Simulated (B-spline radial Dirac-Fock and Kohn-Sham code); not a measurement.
**Magnetic form factor of the 3d shell of Fr⁶⁰⁺**

System: Fr⁶⁰⁺, configuration [Ar] 3d9.

Level of theory: configuration-average Dirac-Fock orbitals; a radial B-spline solver. ⟨j_K⟩ is the integral of the 3d radial density with the spherical Bessel function j_K(4πsr), s = sin θ/λ.

| s (Å⁻¹) | ⟨j0⟩ | ⟨j2⟩ | ⟨j4⟩ |
| --- | --- | --- | --- |
| 0 | 1.0000 | 0.0000 | 0.0000 |
| 0.05 | 0.9996 | 0.0002 | 0.0000 |
| 0.07 | 0.9991 | 0.0003 | 0.0000 |
| 0.08 | 0.9989 | 0.0004 | 0.0000 |
| 0.1 | 0.9983 | 0.0007 | 0.0000 |
| 0.13 | 0.9971 | 0.0012 | 0.0000 |
| 0.16 | 0.9956 | 0.0018 | 0.0000 |
| 0.2 | 0.9931 | 0.0028 | 0.0000 |
| 0.25 | 0.9892 | 0.0043 | 0.0000 |
| 0.31 | 0.9835 | 0.0066 | 0.0000 |
| 0.39 | 0.9740 | 0.0104 | 0.0000 |
| 0.49 | 0.9592 | 0.0162 | 0.0001 |
| 0.61 | 0.9375 | 0.0247 | 0.0003 |
| 0.76 | 0.9047 | 0.0373 | 0.0006 |
| 0.95 | 0.8551 | 0.0560 | 0.0014 |
| 1.19 | 0.7823 | 0.0825 | 0.0033 |
| 1.48 | 0.6840 | 0.1162 | 0.0072 |

Radial moments of the shell: ⟨r²⟩ = 0.02355, ⟨r⁴⟩ = 0.0009377, ⟨r⁶⟩ = 5.665e-05 in powers of bohr.

Values without a named source are computed, but for edge energies of neutral atoms, which are taken from tables.
